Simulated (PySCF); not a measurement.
Species: C4H9FGe.
SMILES with atom numbers: `[F:1][GeH:2]1[CH2:3][CH2:4][CH2:5][CH2:6]1` (hydrogens: H7 on Ge2; H8, H9 on C3; H10, H11 on C4; H12, H13 on C5; H14, H15 on C6)

The closed-shell ground state was solved at several levels (PySCF, density fitting, gas phase). Isolated species at its GFN2-xTB geometry (one conformer only). Relativistic effects, spin–orbit coupling among them, are left out although an element past zinc is present.

| level | basis functions | HOMO (eV) | LUMO (eV) | gap (eV) | dipole (D) |
| --- | --- | --- | --- | --- | --- |
| CAM-B3LYP/def2-SVPD | 213 | -9.28 | 1.06 | 10.34 | 3.00 |
| PBE0/pcSseg-1 | 171 | -7.97 | 0.53 | 8.50 | 2.79 |

Question: What might B3LYP/pcJ-1 (pcSseg-1 on Ge) (266 basis functions) give for the same quantities?

Answer: HOMO -7.71 eV, LUMO 0.33 eV, gap 8.04 eV, dipole 2.78 D.

Question: Over all these levels, which gives the widest orbital gap and which the narrowest?

Answer: CAM-B3LYP/def2-SVPD (range-separated hybrid) has the widest, 10.34 eV, and B3LYP/pcJ-1 (pcSseg-1 on Ge) (global hybrid, 20 % exact exchange) the narrowest, 8.04 eV. Functional and basis both differ between the two, so the spread mixes both effects.

Question: How far do the dipole and the HOMO energy spread over the levels?

Answer: The dipole runs from 2.78 to 3.00 D (mean 2.86 D) and the HOMO from -9.28 to -7.71 eV.

Cost: 3 timed runs behind this (inputs of 15 atoms) took 53 s to 2.3 min of wall time each, on one thread of Arm Neoverse N1. For example: PBE0/pcSseg-1 NMR shielding, 53 s; TDDFT CAM-B3LYP/def2-SVPD, 74 s. This isn't a like-for-like benchmark. The hosts were shared with other jobs, which can slow a run.
